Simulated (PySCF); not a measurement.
PySCF input file for C2H12OSi3, SMILES CCO[SiH2][SiH2][SiH3], CAM-B3LYP/def2-TZVP. Geometry: r2SCAN-D4/def2-SVP. This is a generated structure with no PubChem entry under its InChIKey; it may be hypothetical. The values are those of a single conformer.

```python
import numpy as np
from pyscf import gto, scf, dft, lo
from pyscf.data import radii

mol = gto.M(
    atom='''
    C    -2.87816857    0.98688371   -0.92156551
    C    -2.07217401   -0.12044423   -0.28134425
    O    -1.31444819    0.41755359    0.79271942
    Si   -0.15451371   -0.47576376    1.60569967
    Si    1.54090821   -1.04688797    0.07215736
    Si    1.78944893    0.82646420   -1.32151156
    H    -3.48795145    0.59530673   -1.75040787
    H    -3.54751663    1.44855586   -0.17981539
    H    -2.21050957    1.76872030   -1.31476381
    H    -1.40003869   -0.58758991   -1.03258096
    H    -2.74116500   -0.92171902    0.09197691
    H    -0.76191488   -1.68212144    2.25919657
    H     0.39815160    0.42543477    2.65559303
    H     1.18583897   -2.24674641   -0.75254719
    H     2.82618568   -1.33553682    0.78571486
    H     2.93145408    0.66926163   -2.27397378
    H     2.02526627    2.04370389   -0.48662298
    H     0.53803281    1.03028992   -2.11490245
    ''',
    basis='def2-TZVP',
    charge=0,
    spin=0,
    max_memory=1600,
    verbose=4,
)
mf = dft.RKS(mol, xc='cam-b3lyp').density_fit(auxbasis='def2-universal-jkfit')
mf.grids.level = 3
mf.conv_tol = 1e-10
mf.max_cycle = 100
mf.kernel()
mf.analyze()

# [left out here: the lines that compute and print the populations, bond orders and multipoles]
```

Output:

```
PySCF version 2.14.0

[INPUT] verbose = 4
[INPUT] num. atoms = 18
[INPUT] num. electrons = 74
[INPUT] charge = 0
[INPUT] spin (= nelec alpha-beta = 2S) = 0
[INPUT] symmetry False subgroup None
[INPUT] Mole.unit = angstrom
[INPUT] Symbol           X                Y                Z      unit          X                Y                Z       unit  Magmom
[INPUT]  1 C     -2.878168570000   0.986883710000  -0.921565510000 AA   -5.438950337631   1.864939928695  -1.741506419745 Bohr   0.0
[INPUT]  2 C     -2.072174010000  -0.120444230000  -0.281344250000 AA   -3.915841361342  -0.227606607984  -0.531663579221 Bohr   0.0
[INPUT]  3 O     -1.314448190000   0.417553590000   0.792719420000 AA   -2.483947084030   0.789061927429   1.498022597424 Bohr   0.0
[INPUT]  4 Si    -0.154513710000  -0.475763760000   1.605699670000 AA   -0.291988594390  -0.899063206393   3.034332614604 Bohr   0.0
[INPUT]  5 Si     1.540908210000  -1.046887970000   0.072157360000 AA    2.911894499994  -1.978331546402   0.136357648272 Bohr   0.0
[INPUT]  6 Si     1.789448930000   0.826464200000  -1.321511560000 AA    3.381568391596   1.561790989758  -2.497294918847 Bohr   0.0
[INPUT]  7 H     -3.487951450000   0.595306730000  -1.750407870000 AA   -6.591272976280   1.124966679810  -3.307791480583 Bohr   0.0
[INPUT]  8 H     -3.547516630000   1.448555860000  -0.179815390000 AA   -6.703834853040   2.737373851534  -0.339801840082 Bohr   0.0
[INPUT]  9 H     -2.210509570000   1.768720300000  -1.314763810000 AA   -4.177257683030   3.342396957959  -2.484543519390 Bohr   0.0
[INPUT] 10 H     -1.400038690000  -0.587589910000  -1.032580960000 AA   -2.645689687895  -1.110384003458  -1.951295215840 Bohr   0.0
[INPUT] 11 H     -2.741165000000  -0.921719020000   0.091976910000 AA   -5.180051112243  -1.741796511603   0.173811169684 Bohr   0.0
[INPUT] 12 H     -0.761914880000  -1.682121440000   2.259196570000 AA   -1.439810453431  -3.178748829859   4.269262778857 Bohr   0.0
[...]
pop of  1 C 3pz           0.00411
pop of  1 C 4px           0.00061
pop of  1 C 4py           0.00050
pop of  1 C 4pz           0.00052
pop of  1 C 3dxy          0.00228
pop of  1 C 3dyz          0.00216
pop of  1 C 3dz^2         0.00231
pop of  1 C 3dxz          0.00249
pop of  1 C 3dx2-y2       0.00105
pop of  1 C 4dxy          0.00028
pop of  1 C 4dyz          0.00029
pop of  1 C 4dz^2         0.00010
pop of  1 C 4dxz          0.00019
pop of  1 C 4dx2-y2       0.00014
pop of  1 C 4f-3          0.00009
pop of  1 C 4f-2          0.00113
pop of  1 C 4f-1          0.00006
pop of  1 C 4f+0          0.00004
pop of  1 C 4f+1          0.00043
pop of  1 C 4f+2          0.00006
pop of  1 C 4f+3          0.00024
pop of  2 O 1s            1.99995
pop of  2 O 2s            1.61952
pop of  2 O 3s            0.00292
pop of  2 O 4s            0.00079
pop of  2 O 5s            0.00008
pop of  2 O 2px           1.64830
pop of  2 O 2py           1.75690
pop of  2 O 2pz           1.57127
pop of  2 O 3px           0.00559
pop of  2 O 3py           0.00537
pop of  2 O 3pz           0.00491
pop of  2 O 4px           0.00069
pop of  2 O 4py           0.00072
pop of  2 O 4pz           0.00039
pop of  2 O 3dxy          0.00304
pop of  2 O 3dyz          0.00248
pop of  2 O 3dz^2         0.00084
pop of  2 O 3dxz          0.00151
pop of  2 O 3dx2-y2       0.00168
pop of  2 O 4dxy          0.00036
pop of  2 O 4dyz          0.00020
pop of  2 O 4dz^2         0.00015
pop of  2 O 4dxz          0.00018
pop of  2 O 4dx2-y2       0.00023
pop of  2 O 4f-3          0.00007
pop of  2 O 4f-2          0.00030
pop of  2 O 4f-1          0.00003
pop of  2 O 4f+0          0.00011
pop of  2 O 4f+1          0.00027
pop of  2 O 4f+2          0.00015
pop of  2 O 4f+3          0.00003
pop of  3 Si 1s           1.99999
pop of  3 Si 2s           1.99964
pop of  3 Si 3s           1.04354
pop of  3 Si 4s           0.00378
pop of  3 Si 5s           0.00033
pop of  3 Si 2px          1.99984
pop of  3 Si 2py          1.99984
pop of  3 Si 2pz          1.99984
pop of  3 Si 3px          0.67122
pop of  3 Si 3py          0.75452
pop of  3 Si 3pz          0.76879
pop of  3 Si 4px          0.00967
pop of  3 Si 4py          0.01016
pop of  3 Si 4pz          0.00777
pop of  3 Si 5px          0.00101
pop of  3 Si 5py          0.00121
pop of  3 Si 5pz          0.00072
pop of  3 Si 6px          0.00010
pop of  3 Si 6py          0.00010
pop of  3 Si 6pz          0.00009
pop of  3 Si 3dxy         0.00816
pop of  3 Si 3dyz         0.01161
pop of  3 Si 3dz^2        0.00616
pop of  3 Si 3dxz         0.01255
pop of  3 Si 3dx2-y2      0.01077
pop of  3 Si 4dxy         0.00253
pop of  3 Si 4dyz         0.00288
pop of  3 Si 4dz^2        0.00102
pop of  3 Si 4dxz         0.00219
pop of  3 Si 4dx2-y2      0.00134
pop of  3 Si 4f-3         0.00025
pop of  3 Si 4f-2         0.00129
pop of  3 Si 4f-1         0.00021
pop of  3 Si 4f+0         0.00017
pop of  3 Si 4f+1         0.00038
pop of  3 Si 4f+2         0.00103
pop of  3 Si 4f+3         0.00029
pop of  4 Si 1s           1.99999
pop of  4 Si 2s           1.99963
pop of  4 Si 3s           1.13437
pop of  4 Si 4s           0.00196
pop of  4 Si 5s           0.00025
pop of  4 Si 2px          1.99983
pop of  4 Si 2py          1.99983
pop of  4 Si 2pz          1.99983
pop of  4 Si 3px          0.90367
pop of  4 Si 3py          0.89366
pop of  4 Si 3pz          0.91450
pop of  4 Si 4px          0.00540
pop of  4 Si 4py          0.00642
pop of  4 Si 4pz          0.00618
pop of  4 Si 5px          0.00044
pop of  4 Si 5py          0.00026
pop of  4 Si 5pz          0.00045
pop of  4 Si 6px          0.00005
pop of  4 Si 6py          0.00005
pop of  4 Si 6pz          0.00004
pop of  4 Si 3dxy         0.00275
pop of  4 Si 3dyz         0.00930
pop of  4 Si 3dz^2        0.00059
pop of  4 Si 3dxz         0.00981
pop of  4 Si 3dx2-y2      0.00729
pop of  4 Si 4dxy         0.00081
pop of  4 Si 4dyz         0.00171
pop of  4 Si 4dz^2        0.00065
pop of  4 Si 4dxz         0.00139
pop of  4 Si 4dx2-y2      0.00176
pop of  4 Si 4f-3         0.00011
pop of  4 Si 4f-2         0.00065
pop of  4 Si 4f-1         0.00016
pop of  4 Si 4f+0         0.00019
pop of  4 Si 4f+1         0.00043
pop of  4 Si 4f+2         0.00206
pop of  4 Si 4f+3         0.00012
pop of  5 Si 1s           1.99999
pop of  5 Si 2s           1.99963
pop of  5 Si 3s           1.10812
pop of  5 Si 4s           0.00287
pop of  5 Si 5s           0.00021
pop of  5 Si 2px          1.99983
pop of  5 Si 2py          1.99983
pop of  5 Si 2pz          1.99983
pop of  5 Si 3px          0.84123
pop of  5 Si 3py          0.87323
pop of  5 Si 3pz          0.86019
pop of  5 Si 4px          0.00765
pop of  5 Si 4py          0.00802
pop of  5 Si 4pz          0.00779
pop of  5 Si 5px          0.00073
pop of  5 Si 5py          0.00031
pop of  5 Si 5pz          0.00050
pop of  5 Si 6px          0.00007
pop of  5 Si 6py          0.00005
pop of  5 Si 6pz          0.00006
pop of  5 Si 3dxy         0.00109
pop of  5 Si 3dyz         0.01065
pop of  5 Si 3dz^2        0.00046
pop of  5 Si 3dxz         0.00835
pop of  5 Si 3dx2-y2      0.00857
pop of  5 Si 4dxy         0.00053
pop of  5 Si 4dyz         0.00126
pop of  5 Si 4dz^2        0.00046
pop of  5 Si 4dxz         0.00264
pop of  5 Si 4dx2-y2      0.00180
pop of  5 Si 4f-3         0.00007
pop of  5 Si 4f-2         0.00027
pop of  5 Si 4f-1         0.00012
pop of  5 Si 4f+0         0.00015
pop of  5 Si 4f+1         0.00006
pop of  5 Si 4f+2         0.00214
pop of  5 Si 4f+3         0.00012
pop of  6 H 1s            0.88228
pop of  6 H 2s            0.00340
pop of  6 H 3s            0.00213
pop of  6 H 2px           0.00029
pop of  6 H 2py           0.00007
pop of  6 H 2pz           0.00048
pop of  7 H 1s            0.87710
pop of  7 H 2s            0.00400
pop of  7 H 3s            0.00230
pop of  7 H 2px           0.00026
pop of  7 H 2py           0.00018
pop of  7 H 2pz           0.00033
pop of  8 H 1s            0.87802
pop of  8 H 2s            0.00378
pop of  8 H 3s            0.00231
pop of  8 H 2px           0.00026
pop of  8 H 2py           0.00043
pop of  8 H 2pz           0.00010
pop of  9 H 1s            0.90818
pop of  9 H 2s            0.00372
pop of  9 H 3s            0.00230
pop of  9 H 2px           0.00045
pop of  9 H 2py           0.00022
pop of  9 H 2pz           0.00058
pop of  10 H 1s           0.89942
pop of  10 H 2s           0.00394
pop of  10 H 3s           0.00247
pop of  10 H 2px          0.00042
pop of  10 H 2py          0.00048
pop of  10 H 2pz          0.00032
pop of  11 H 1s           1.10943
pop of  11 H 2s           0.00287
pop of  11 H 3s           0.00114
pop of  11 H 2px          0.00104
pop of  11 H 2py          0.00263
pop of  11 H 2pz          0.00080
pop of  12 H 1s           1.08819
pop of  12 H 2s           0.00295
pop of  12 H 3s           0.00056
pop of  12 H 2px          0.00053
pop of  12 H 2py          0.00176
pop of  12 H 2pz          0.00201
pop of  13 H 1s           1.06956
pop of  13 H 2s           0.00228
pop of  13 H 3s           0.00041
pop of  13 H 2px          0.00019
pop of  13 H 2py          0.00215
pop of  13 H 2pz          0.00100
pop of  14 H 1s           1.06439
pop of  14 H 2s           0.00238
pop of  14 H 3s           0.00038
pop of  14 H 2px          0.00242
pop of  14 H 2py          0.00016
pop of  14 H 2pz          0.00072
pop of  15 H 1s           1.07558
pop of  15 H 2s           0.00250
pop of  15 H 3s           0.00044
pop of  15 H 2px          0.00213
pop of  15 H 2py          0.00006
pop of  15 H 2pz          0.00152
pop of  16 H 1s           1.07496
pop of  16 H 2s           0.00253
pop of  16 H 3s           0.00049
pop of  16 H 2px          0.00012
pop of  16 H 2py          0.00254
pop of  16 H 2pz          0.00113
pop of  17 H 1s           1.08034
pop of  17 H 2s           0.00207
pop of  17 H 3s           0.00051
pop of  17 H 2px          0.00252
pop of  17 H 2py          0.00011
pop of  17 H 2pz          0.00109
 [note: PySCF takes these on meta-Lowdin orbitals]
 ** Mulliken atomic charges  **
charge of    0C =     -0.32444
charge of    1C =      0.03468
charge of    2O =     -0.62903
charge of    3Si =      0.66504
charge of    4Si =      0.09343
charge of    5Si =      0.25114
charge of    6H =      0.11135
charge of    7H =      0.11582
charge of    8H =      0.11510
charge of    9H =      0.08455
charge of   10H =      0.09295
charge of   11H =     -0.11791
charge of   12H =     -0.09599
charge of   13H =     -0.07559
charge of   14H =     -0.07045
charge of   15H =     -0.08224
charge of   16H =     -0.08177
charge of   17H =     -0.08664
Dipole moment(X, Y, Z, Debye): -0.50532, -0.79025, -0.53057
Mulliken charges [-0.3312 -0.0485 -0.3692  0.3304  0.0105  0.1165  0.1096  0.1213  0.1209
  0.0978  0.1075 -0.0535 -0.0413 -0.0264 -0.0297 -0.0367 -0.033  -0.0449] spin [0. 0. 0. 0. 0. 0. 0. 0. 0. 0. 0. 0. 0. 0. 0. 0. 0. 0.]
lowdin charges [-0.3149 -0.3658  0.0533  0.0914  0.0416  0.1198  0.124   0.1246  0.1233
  0.1193  0.1217 -0.0426 -0.033  -0.0278 -0.0251 -0.0389 -0.034  -0.037 ] spin [0. 0. 0. 0. 0. 0. 0. 0. 0. 0. 0. 0. 0. 0. 0. 0. 0. 0.]
meta_lowdin charges [-0.3244  0.0347 -0.629   0.665   0.0934  0.2511  0.1113  0.1158  0.1151
  0.0845  0.0929 -0.1179 -0.096  -0.0756 -0.0705 -0.0822 -0.0818 -0.0866] spin [0. 0. 0. 0. 0. 0. 0. 0. 0. 0. 0. 0. 0. 0. 0. 0. 0. 0.]
IAO charges [-0.4075 -0.02   -0.6612  0.7693  0.1345  0.3447  0.1389  0.145   0.1438
  0.1094  0.1203 -0.1507 -0.1268 -0.1027 -0.0966 -0.1111 -0.1117 -0.1175] spin [0. 0. 0. 0. 0. 0. 0. 0. 0. 0. 0. 0. 0. 0. 0. 0. 0. 0.]
bond order C1-C2: Mayer 0.982, Wiberg (Lowdin) 1.330
bond order C1-O3: Mayer -0.016, Wiberg (Lowdin) 0.122
bond order C2-O3: Mayer 0.930, Wiberg (Lowdin) 1.460
bond order C2-Si4: Mayer 0.036, Wiberg (Lowdin) 0.200
bond order O3-Si4: Mayer 1.113, Wiberg (Lowdin) 1.525
bond order Si4-Si5: Mayer 0.928, Wiberg (Lowdin) 1.095
bond order Si4-Si6: Mayer 0.019, Wiberg (Lowdin) 0.110
bond order Si5-Si6: Mayer 0.946, Wiberg (Lowdin) 1.157
bond order C1-H7: Mayer 0.968, Wiberg (Lowdin) 0.901
bond order C1-H8: Mayer 0.974, Wiberg (Lowdin) 0.903
bond order C1-H9: Mayer 0.975, Wiberg (Lowdin) 0.903
bond order C2-H10: Mayer 0.963, Wiberg (Lowdin) 0.869
bond order C2-H11: Mayer 0.966, Wiberg (Lowdin) 0.877
bond order Si4-H12: Mayer 0.932, Wiberg (Lowdin) 0.935
bond order Si4-H13: Mayer 0.951, Wiberg (Lowdin) 0.935
bond order Si5-H14: Mayer 0.941, Wiberg (Lowdin) 0.931
bond order Si5-H15: Mayer 0.949, Wiberg (Lowdin) 0.930
bond order Si6-H16: Mayer 0.956, Wiberg (Lowdin) 0.963
bond order Si6-H17: Mayer 0.951, Wiberg (Lowdin) 0.960
bond order Si6-H18: Mayer 0.948, Wiberg (Lowdin) 0.957
dipole / D [-0.5053 -0.7902 -0.5306] traceless quadrupole (Buckingham) / D A [[ 2.7266  1.5311  3.7699]
 [ 1.5311 -2.0606 -0.7499]
 [ 3.7699 -0.7499 -0.6661]]
ESP charges [-0.5079  0.32   -0.3561  0.216   0.1117  0.1005  0.1266  0.1448  0.1346
 -0.0026  0.0195 -0.0594 -0.0301 -0.0624 -0.0447 -0.0461 -0.0371 -0.0273]
```

Self-consistency was reached.

Cost: roughly 40 core-seconds.
